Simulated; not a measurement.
Pa+, configuration [Rn] 5f2 7s2 (the NIST ground configuration). All-electron calculation, scalar-relativistic Kohn-Sham, PBEsol, spin-unpolarised, spherical densities, finite nucleus; Fermi nuclear charge, rms radius 5.6995 fm. Program: a radial shooting solver on a logarithmic mesh with Libxc functionals.

X-ray form factor f0, the Fourier transform of the density (f0(0) = 90):

| sin(theta)/lambda (1/angstrom) | f0 (electrons) |
|---|---|
| 0.05 | 88.522 |
| 0.1 | 84.906 |
| 0.15 | 80.529 |
| 0.2 | 76.113 |
| 0.25 | 71.859 |
| 0.3 | 67.849 |
| 0.4 | 60.750 |
| 0.5 | 54.793 |
| 0.6 | 49.669 |
| 0.8 | 41.279 |
| 1 | 34.877 |
| 1.25 | 28.705 |
| 1.5 | 23.826 |
| 2 | 17.321 |

The calculation behind this took 0.2 s on one thread (processor not recorded).
